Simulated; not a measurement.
The numbers below are computed, except where a source is named.
Polarisability of the rutherfordium ion Rf3+, [Rn] 5f14 7s1, at imaginary frequency. Level of theory: scalar-relativistic Kohn-Sham, LDA (Slater exchange, Perdew-Wang correlation), spin-polarised, spherical densities, finite nucleus; open shells are filled with parallel spins first (spin-orbit coupling, left out, can overturn this in heavy ions); Fermi nuclear charge, rms radius 5.95 fm (estimated from 0.836 A^(1/3) + 0.57 fm) (a radial shooting solver on a logarithmic mesh with Libxc functionals). Response by self-consistent Sternheimer equations with the Hartree and adiabatic LDA kernel, the relativistic mass of each level held fixed and spin-orbit coupling left out.

| w (hartree) | alpha1(iw) (bohr^3) | alpha2(iw) (bohr^5) |
|---|---|---|
| 0.00266 | 14.99 | 346.5 |
| 0.0143 | 14.97 | 319.9 |
| 0.0360 | 14.87 | 228.8 |
| 0.0697 | 14.55 | 132.1 |
| 0.118 | 13.80 | 79.83 |
| 0.186 | 12.45 | 56.29 |
| 0.280 | 10.52 | 44.09 |
| 0.413 | 8.366 | 35.34 |
| 0.605 | 6.399 | 27.19 |
| 0.892 | 4.776 | 19.39 |
| 1.35 | 3.418 | 12.67 |
| 2.12 | 2.233 | 7.452 |
| 3.59 | 1.239 | 3.704 |
| 6.94 | 0.5123 | 1.360 |
| 17.5 | 0.1189 | 0.2755 |

Static values: alpha1 = 14.99 bohr^3 (2.222 angstrom^3; uncoupled 24.04), alpha2 = 347.6 bohr^5, alpha3 = 628.0 bohr^7. C6 = 96.13, C8 = 3013, triple-dipole C9 = 913.4 atomic units. One-pole (London) frequency 4 C6 / (3 alpha1^2) = 0.570 hartree, against 1.059 for minus the highest occupied eigenvalue.

Cost: the calculation behind this took 4.2 s of wall time on one thread (processor not recorded).
